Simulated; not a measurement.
Several settings on one geometry of Ag(CO)(OMe) (C₂H₃AgO₂) (that of the charge 0 singlet, B3LYP-D4/def2-SVP). The program on 4 threads of Arm Neoverse V2 on a shared host; times are rough.

```
atom   x (Å)   y (Å)   z (Å)
 Ag1  -0.023  -0.679   1.107
  C2   0.079  -0.838   3.078
  O3   0.145  -0.878   4.208
  O4  -0.138  -0.605  -0.852
  C5  -0.037   0.504  -1.683
  H6  -0.829   1.267  -1.510
  H7  -0.134   0.192  -2.744
  H8   0.937   1.038  -1.604
```

Totals from different functionals, basis sets or treatments of relativity can't be compared as stabilities.

In the def2 sets Ag takes a core potential; there is no spin–orbit coupling. LC-ωPBE has ω = 0.4 bohr⁻¹.

The spins typed aren't always the lowest for that charge.

(1) Give the basis size and estimate the energy, ⟨S²⟩, dipole and time of these runs.

| run | method | charge | state | further keys |
| --- | --- | --- | --- | --- |
| 1 | RKS LC-ωPBE/def2-SVPD | 0 | singlet | point_charges: [{charge: 1.00, position_ang: [5.372, 0.399, 0.770]}]; scf: {omitted_lower_state_checks: [starts]}; forces asked |
| 2 | RKS revPBE0-D3(BJ)-ATM/def2-TZVP | 0 | singlet | final_grid: {core_spheres: 20, valence_spheres: 16, degree: 47}; forces asked |
| 3 | UKS BLYP-D4/def2-SVPD | -1 | doublet | scf: {omitted_lower_state_checks: [starts]}; forces asked |

## Answers

(1) 
```csv
run,functions,energy (Eh),⟨S²⟩,dipole (D),wall time
1,144,-375.1219,–,4.86,2.1 s
2,182,-375.4572,–,4.15,3.6 s
3,144,-375.1938,0.75,–,7 s
```
